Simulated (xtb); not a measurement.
C$_{5}$H$_{11}$Si (SMILES C=[C][Si](C)(C)C), doublet, at a GFN2-xTB geometry. Base run: GFN2-xTB (xtb).

The xtb input:
```
$ xtb mol.xyz --gfn 2 --chrg 0 --uhf 1 --json

# file mol.xyz
17

C      2.06786214     1.74813003    -0.40400846
C      0.94744866     1.17771277    -0.10424235
Si    -0.26267662    -0.19972994     0.05641011
C     -0.70919004    -0.37488162     1.90150174
C     -1.80525477     0.25556010    -0.96722848
C      0.42809799    -1.87456898    -0.57640950
H      2.24392170     2.80739708    -0.24657127
H      2.92197778     1.22572443    -0.83410363
H     -1.43197317    -1.17002222     2.05988663
H     -1.13933223     0.54240514     2.29074624
H      0.16790572    -0.60475005     2.49848666
H     -2.25043938     1.18136668    -0.61700064
H     -1.55643430     0.38754955    -2.01566091
H     -2.56445753    -0.51865903    -0.90469755
H      1.31483648    -2.16476627    -0.02132360
H     -0.30374718    -2.67051690    -0.47201190
H      0.70143109    -1.81122300    -1.62516930
```

Variants of this job, named by their change:

```csv
change,ΔE vs base (kcal/mol),SCF cycles,dipole (D)
base,0.000,13,0.68
charge = 0; multiplicity = 6,284.1,20,0.94
charge = 0; multiplicity = 4,112.7,18,1.84
charge = 2; multiplicity = 2,683.5,18,-
charge = -1; multiplicity = 1,-117.4,14,-
charge = 1; multiplicity = 1,268.7,15,-
charge = 1; multiplicity = 3,303.5,19,-
```

All states are at the same geometry, so the differences are vertical. In GFN-xTB differences between charges lack an empirical shift and aren't ionisation energies, and spin states lack spin polarisation.
